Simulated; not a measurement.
Born–Oppenheimer molecular dynamics of C3H5BO2 (11 atoms, charge 0, multiplicity 1). It starts from a relaxed structure.

Method: UKS PBE-D4/STO-3G.

```yaml
ensemble: NVT, Langevin thermostat
time_step: 0.5 fs
steps_asked: 218
set_temperature: 1000 K
friction: 0.02 /fs
seed: 764961
```

Frames 5 fs apart, positions in Å, forces in eV/Å.

Velocities at 0.0 fs (Å/ps):

```
C -4.85 -8.91 -4.08
B -6.66 5.69 -3.16
C 5.43 4.84 13.80
O 1.31 -2.66 7.06
C 0.85 1.49 -16.58
O -0.83 -1.76 7.30
H 50.81 29.76 -9.64
H 16.25 20.82 20.44
H 0.20 -38.49 -68.58
H 5.78 34.92 -29.12
H -26.15 -7.16 -25.49
```

```xyz
11
Properties=species:S:1:pos:R:3:forces:R:3 time_fs=0.0 energy_less_start_eV=0.000 T=909
C -0.697 -0.906 1.118 0.00 0.00 0.00
B 0.110 0.050 0.154 0.01 0.00 -0.01
C 0.639 -0.134 -1.324 0.01 0.00 0.00
O -0.416 0.933 -1.126 -0.01 0.01 0.00
C 0.510 1.522 0.299 0.00 -0.01 -0.01
O 0.771 2.711 0.436 0.00 0.01 0.00
H -0.006 -1.463 1.779 0.00 0.00 0.00
H -1.270 -1.655 0.542 0.00 0.00 0.00
H -1.407 -0.361 1.767 0.00 0.00 0.00
H 0.223 -0.982 -1.904 0.00 0.00 0.00
H 1.609 0.228 -1.720 0.00 0.00 0.00
11
Properties=species:S:1:pos:R:3:forces:R:3 time_fs=5.0 energy_less_start_eV=0.528 T=408
C -0.688 -0.926 1.102 -1.55 0.50 -1.49
B 0.086 0.075 0.142 -0.13 -0.95 1.49
C 0.660 -0.105 -1.269 -0.19 -1.28 -2.90
O -0.407 0.925 -1.098 -1.13 1.53 -0.82
C 0.507 1.536 0.238 -0.28 -0.39 1.02
O 0.744 2.710 0.460 0.19 0.83 -0.22
H 0.128 -1.265 1.764 -0.70 -0.89 0.46
H -1.275 -1.713 0.496 1.69 0.48 0.94
H -1.534 -0.419 1.632 0.90 -0.01 0.43
H 0.239 -0.852 -1.994 -0.01 -0.27 0.84
H 1.538 0.295 -1.769 1.21 0.46 0.26
11
Properties=species:S:1:pos:R:3:forces:R:3 time_fs=10.0 energy_less_start_eV=0.362 T=597
C -0.696 -0.909 1.043 0.31 0.23 1.07
B 0.079 0.091 0.138 0.88 -0.84 0.53
C 0.705 -0.117 -1.285 -0.57 1.00 -1.15
O -0.422 0.943 -1.084 -0.07 0.83 -1.61
C 0.489 1.559 0.200 -0.38 -0.68 1.49
O 0.709 2.723 0.488 0.20 1.02 -0.39
H 0.010 -1.157 1.872 -0.27 -0.65 -0.35
H -1.068 -1.795 0.509 0.37 -0.34 0.02
H -1.560 -0.485 1.563 -0.44 0.46 0.04
H 0.204 -0.853 -1.937 0.35 -0.50 -0.08
H 1.617 0.358 -1.746 -0.37 -0.54 0.45
11
Properties=species:S:1:pos:R:3:forces:R:3 time_fs=15.0 energy_less_start_eV=0.662 T=572
C -0.717 -0.884 0.984 0.35 -2.16 2.50
B 0.095 0.090 0.130 1.43 -0.43 -1.03
C 0.748 -0.132 -1.329 -2.51 1.56 1.62
O -0.443 0.984 -1.094 1.57 -0.50 -1.78
C 0.477 1.566 0.163 -0.04 1.52 2.08
O 0.687 2.748 0.500 -0.22 -1.14 -1.01
H -0.175 -1.136 1.939 0.50 0.28 -0.56
H -0.814 -1.922 0.539 -0.64 1.20 0.01
H -1.631 -0.498 1.468 -0.66 -0.05 -0.95
H 0.258 -0.915 -1.924 0.32 -0.21 -0.47
H 1.713 0.305 -1.643 -0.10 -0.08 -0.41
11
Properties=species:S:1:pos:R:3:forces:R:3 time_fs=20.0 energy_less_start_eV=0.517 T=606
C -0.737 -0.896 0.963 0.98 0.49 1.54
B 0.165 0.075 0.115 0.03 -0.29 -0.95
C 0.755 -0.120 -1.366 -1.74 0.78 0.96
O -0.431 1.019 -1.123 2.19 -1.12 -1.21
C 0.481 1.586 0.171 -0.04 0.69 1.37
O 0.677 2.769 0.505 -0.27 -1.05 -0.83
H -0.273 -1.094 1.956 -0.16 0.58 0.06
H -0.703 -1.887 0.550 -0.65 -1.07 -1.02
H -1.768 -0.540 1.148 0.03 -0.17 -0.19
H 0.391 -0.956 -2.045 0.11 0.97 0.68
H 1.771 0.271 -1.609 -0.48 0.20 -0.41
11
Properties=species:S:1:pos:R:3:forces:R:3 time_fs=25.0 energy_less_start_eV=0.589 T=599
C -0.738 -0.904 0.958 -0.18 -0.90 -2.39
B 0.240 0.045 0.089 -1.45 0.76 0.78
C 0.736 -0.090 -1.375 0.63 1.87 0.19
O -0.392 1.035 -1.160 1.58 -1.11 -0.45
C 0.480 1.609 0.215 -0.10 -2.57 -0.17
O 0.677 2.778 0.498 -0.07 1.00 -0.04
H -0.392 -0.994 2.009 -0.68 -0.16 -0.13
H -0.760 -1.904 0.410 0.75 0.55 1.16
H -1.827 -0.650 0.783 0.86 0.66 1.12
H 0.513 -0.891 -2.084 -1.11 -0.44 -0.08
H 1.729 0.316 -1.672 -0.23 0.35 0.01
11
Properties=species:S:1:pos:R:3:forces:R:3 time_fs=30.0 energy_less_start_eV=0.377 T=936
C -0.734 -0.924 0.898 1.00 -0.12 -1.33
B 0.290 0.032 0.068 -2.09 0.87 2.05
C 0.733 -0.020 -1.383 1.93 0.79 -1.88
O -0.346 1.054 -1.212 0.59 -0.52 0.63
C 0.466 1.597 0.254 0.19 -1.28 -0.68
O 0.686 2.783 0.486 -0.26 -0.08 0.04
H -0.595 -0.946 1.990 -0.21 0.26 0.04
H -0.667 -1.959 0.523 0.46 -0.23 0.16
H -1.754 -0.657 0.592 -0.47 0.52 0.56
H 0.475 -0.851 -2.074 -0.58 0.08 0.23
H 1.717 0.424 -1.723 -0.56 -0.30 0.18
11
Properties=species:S:1:pos:R:3:forces:R:3 time_fs=35.0 energy_less_start_eV=0.613 T=695
C -0.712 -0.953 0.805 0.46 1.10 1.21
B 0.298 0.045 0.100 -0.49 0.67 -0.74
C 0.781 0.048 -1.411 -1.00 -0.07 0.40
O -0.305 1.068 -1.250 -0.15 0.05 1.84
C 0.447 1.566 0.268 0.61 2.54 -0.51
O 0.702 2.784 0.475 -0.69 -2.59 -0.15
H -0.750 -0.781 1.911 0.05 0.23 -0.43
H -0.401 -2.020 0.732 -0.95 0.25 -0.82
H -1.699 -0.562 0.417 0.27 -1.61 0.13
H 0.366 -0.762 -2.027 0.35 -0.43 -0.43
H 1.643 0.572 -1.790 1.56 -0.16 -0.51
11
Properties=species:S:1:pos:R:3:forces:R:3 time_fs=40.0 energy_less_start_eV=0.668 T=919
C -0.679 -0.968 0.736 -0.01 0.89 1.37
B 0.280 0.079 0.137 0.96 0.97 -3.36
C 0.845 0.097 -1.407 0.33 0.98 0.04
O -0.270 1.079 -1.260 -0.18 0.06 1.82
C 0.437 1.593 0.267 -0.46 -2.13 -0.94
O 0.706 2.749 0.477 0.36 2.24 0.64
H -0.823 -0.572 1.754 -0.26 -0.65 0.60
H -0.327 -2.021 0.787 -0.50 0.35 -0.38
H -1.643 -0.751 0.248 -0.31 -1.04 -0.24
H 0.430 -0.710 -2.043 0.56 -0.36 -0.22
H 1.744 0.667 -1.842 -0.50 -1.30 0.66
11
Properties=species:S:1:pos:R:3:forces:R:3 time_fs=45.0 energy_less_start_eV=0.691 T=894
C -0.668 -0.949 0.689 -2.15 -0.28 -0.76
B 0.292 0.151 0.106 -0.58 -2.06 -2.53
C 0.899 0.151 -1.386 -0.43 -1.71 -0.61
O -0.240 1.094 -1.266 -0.21 0.24 0.53
C 0.422 1.613 0.251 -0.19 -1.77 -0.42
O 0.712 2.746 0.485 0.59 3.58 0.82
H -1.014 -0.457 1.618 -0.33 -1.15 0.52
H -0.321 -1.998 0.784 0.85 0.48 0.84
H -1.623 -1.194 0.057 1.52 1.37 0.72
H 0.626 -0.730 -2.066 0.12 0.82 0.88
H 1.833 0.595 -1.732 0.80 0.48 0.02
11
Properties=species:S:1:pos:R:3:forces:R:3 time_fs=50.0 energy_less_start_eV=0.559 T=783
C -0.694 -0.940 0.622 1.03 0.24 2.24
B 0.307 0.168 0.040 -2.12 -2.86 0.56
C 0.949 0.161 -1.370 2.95 1.52 0.29
O -0.200 1.121 -1.249 -0.41 0.15 -1.08
C 0.397 1.622 0.235 1.71 3.03 1.05
O 0.738 2.785 0.500 -0.80 -0.82 -0.18
H -1.240 -0.548 1.527 0.53 -0.45 -0.51
H -0.198 -1.899 0.893 0.49 0.51 0.50
H -1.449 -1.340 -0.013 -1.32 0.23 -1.77
H 0.740 -0.728 -1.937 -0.47 -0.87 -1.15
H 1.982 0.638 -1.587 -1.58 -0.66 0.05
11
Properties=species:S:1:pos:R:3:forces:R:3 time_fs=55.0 energy_less_start_eV=0.626 T=791
C -0.718 -0.930 0.558 -0.08 -0.87 -0.10
B 0.288 0.146 0.022 -1.57 1.06 0.83
C 1.004 0.169 -1.359 -1.04 -1.60 0.28
O -0.162 1.170 -1.236 -0.05 -0.45 -1.68
C 0.387 1.680 0.234 1.45 -0.80 0.54
O 0.741 2.828 0.496 -0.52 0.39 0.04
H -1.440 -0.672 1.345 0.03 0.80 0.18
H -0.033 -1.662 1.064 -0.84 -0.62 -0.77
H -1.376 -1.325 -0.296 1.36 -0.22 1.05
H 0.832 -0.791 -1.970 -0.12 1.74 0.25
H 1.959 0.641 -1.473 1.38 0.57 -0.62
```

Of the whole run (109 fs, mean temperature of the second half 954 K): A run of 0.11 ps of so small a system gives no equilibrium averages. Limits of this set-up: minimal basis.

Run time: 15 min on 1 thread of Intel(R) Xeon(R) Platinum 8259CL CPU @ 2.50GHz (Skylake/Cascade Lake), with other jobs on the host, peak memory 0.13 GiB.
